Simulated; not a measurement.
C4H2Au2S3, SMILES c1([S][Au])ccc(s1)[S][Au], multiplicity 1. Atoms are numbered in the order given.

```xyz
11

Au    -3.4123     0.6333     2.4588
S     -2.6838    -0.9841     0.9726
C     -1.1584    -0.3613     0.4015
C     -0.9004     0.1695    -0.8568
C      0.4629     0.4783    -1.0636
C      1.2601     0.2123     0.0434
S      2.9553     0.5832     0.2153
Au     3.9844    -1.4838     0.0590
S      0.3077    -0.4539     1.3495
H     -1.6902     0.3172    -1.5939
H      0.8745     0.8892    -1.9859
```
Charge 0, spin multiplicity 1.

Coordinates come from a B3LYP-D3(BJ)/def2-SVP optimisation. The spin state was assumed, not searched. The def2 effective core potentials stand for the cores of Au; spin–orbit coupling is left out. One conformer was computed; it need not be the lowest.

Two levels are set side by side: PBE-D3(BJ)/def2-SVP and B3LYP-D3(BJ)/def2-SVP. Each level has its own optimised geometry; the coordinates shown are those of the second. Differences are taken from unrounded values.

```tsv
quantity	B3LYP-D3(BJ)
mean bond length (Å)	1.635
bond Au1–S2 (Å)	2.314
bond S2–C3 (Å)	1.744
bond C3–C4 (Å)	1.390
bond C3–S9 (Å)	1.748
bond C4–C5 (Å)	1.413
bond C5–C6 (Å)	1.390
bond C6–S7 (Å)	1.744
bond C6–S9 (Å)	1.748
bond S7–Au8 (Å)	2.314
bond C4–H10 (Å)	1.090
bond C5–H11 (Å)	1.090
```

**Question.** What does PBE-D3(BJ) give, and how far is it from B3LYP-D3(BJ)? (An estimate is asked for; the answer gives what the named calculation found.)

**Answer.** 
```tsv
quantity	PBE-D3(BJ)	PBE-D3(BJ) minus B3LYP-D3(BJ)
mean bond length (Å)	1.635	0.000
bond Au1–S2 (Å)	2.295	-0.020
bond S2–C3 (Å)	1.738	-0.005
bond C3–C4 (Å)	1.403	0.013
bond C3–S9 (Å)	1.755	0.006
bond C4–C5 (Å)	1.412	-0.001
bond C5–C6 (Å)	1.403	0.013
bond C6–S7 (Å)	1.738	-0.005
bond C6–S9 (Å)	1.755	0.006
bond S7–Au8 (Å)	2.295	-0.020
bond C4–H10 (Å)	1.098	0.008
bond C5–H11 (Å)	1.098	0.008
```

On these quantities the two levels nearly agree.
